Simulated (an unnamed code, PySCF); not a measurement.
Breaking the Sn1–I3 bond in HISn (SMILES [SnH][I]) (multiplicity 1 held, fragments rigid). Energies count from the point at 2.758 Å.
Geometry at that point (charge 0, multiplicity 1):
```xyz
3

Sn     0.452     0.915     0.965
H      0.730     2.177    -0.263
I     -0.441    -0.904    -0.906
```

```
level                                     energy at R = 8.827 Å (kcal/mol)  cost
----------------------------------------  --------------------------------  ----
R-HF/3-21G                                                           99.34     -
R-HF/def2-TZVPP                                                     107.65     -
U-HF/def2-TZVPP                                                      46.54     -
R-PBE/def2-TZVPP                                                     73.21    ×1
U-PBE/def2-TZVPP                                                     67.46     -
R-r2SCAN/def2-TZVPP                                                  80.11    ×1
U-r2SCAN/def2-TZVPP                                                  68.32     -
R-B3LYP/def2-TZVPP                                                   79.83    ×1
U-B3LYP/def2-TZVPP                                                   66.02     -
R-wB97X-V/def2-TZVPP                                                111.84    ×1
U-wB97X-V/def2-TZVPP                                                 71.71     -
R-MP2/def2-TZVPP                                                     91.13     -
U-MP2/def2-TZVPP                                                     70.01     -
R-SCS-MP2/def2-TZVPP                                                 85.68     -
U-SCS-MP2/def2-TZVPP                                                 67.70     -
R-CCSD/def2-TZVPP                                                    83.97     -
U-CCSD/def2-TZVPP                                                    64.84     -
R-CCSD(T)/def2-TZVPP                                                -40.36    ×1
U-CCSD(T)/def2-TZVPP                                                 67.39     -
CASSCF(6,4)/def2-TZVPP                                               57.88     -
SC-NEVPT2 on CASSCF(6,4)/def2-TZVPP                                  69.33     -
FIC-NEVPT4(SD) on CASSCF(6,4)/def2-TZVPP                             66.97     -
FIC-MRCISD on CASSCF(6,4)/def2-TZVPP                                 65.49     -
FIC-MRCISD+Q on CASSCF(6,4)/def2-TZVPP                               66.61     -
```

The rows run from -40.36 (R-CCSD(T)/def2-TZVPP) to 111.84 kcal/mol (R-wB97X-V/def2-TZVPP). At this distance coupled cluster on a closed-shell reference breaks down: R-CCSD ends too high (83.97) and R-CCSD(T) has turned over and fallen below the bonded molecule (-40.36), so both values are failures of the method and not the energy of breaking the bond. In def2-TZVPP the value moves U-HF 46.54, U-MP2 70.01, U-CCSD 64.84, U-CCSD(T) 67.39, a shift of 20.85 from U-HF to U-CCSD(T). The 4 U-functionals in def2-TZVPP without D3 or D4 span 5.70, from U-B3LYP to U-wB97X-V.

Restricted levels (R-, RO-) in cc, def2 and unpolarised 6-31G sets keep to the state of the molecule at rest. Unrestricted levels (U-) break spin symmetry where that is lower. Active spaces are followed from a long bond inwards. Levels need not reach the same state.

Frozen-core correlation. Filled d and f shells under p-block atoms count as core. Rows in 3-21G carry no dispersion term and start afresh at each structure; the Pople sets are all-electron and without relativity.

Doubts at one or more of the structures used: a restricted determinant that unrestricted orbitals would lower (R-HF/3-21G, R-HF/def2-TZVPP, R-PBE/def2-TZVPP, R-r2SCAN/def2-TZVPP, R-B3LYP/def2-TZVPP, R-wB97X-V/def2-TZVPP, R-MP2/def2-TZVPP, R-SCS-MP2/def2-TZVPP, R-CCSD/def2-TZVPP, R-CCSD(T)/def2-TZVPP); a spin-contaminated determinant (U-HF/def2-TZVPP, U-PBE/def2-TZVPP, U-r2SCAN/def2-TZVPP, U-B3LYP/def2-TZVPP, U-wB97X-V/def2-TZVPP, U-MP2/def2-TZVPP, U-SCS-MP2/def2-TZVPP, U-CCSD/def2-TZVPP, U-CCSD(T)/def2-TZVPP); other coupled-cluster roots lie near (R-CCSD/def2-TZVPP, R-CCSD(T)/def2-TZVPP); T1 above 0.05 (R-CCSD/def2-TZVPP, R-CCSD(T)/def2-TZVPP); active orbitals that take no part (CASSCF(6,4)/def2-TZVPP, SC-NEVPT2 on CASSCF(6,4)/def2-TZVPP, FIC-NEVPT4(SD) on CASSCF(6,4)/def2-TZVPP, FIC-MRCISD on CASSCF(6,4)/def2-TZVPP, FIC-MRCISD+Q on CASSCF(6,4)/def2-TZVPP).

Codes used: unnamed code (Gaussian basis) for Hartree–Fock, density functionals and correlated methods; PySCF for 3-21G rows. Each number belongs to the level named beside it. In def2 rows elements past Kr take small-core potentials, without spin–orbit coupling.

Costs are rough ratios of core time to R-PBE/def2-TZVPP (about 9 s over the structures, on one shared machine); a dash marks a level with no comparable run of its own.

The unnamed code is a program for electronic structure.
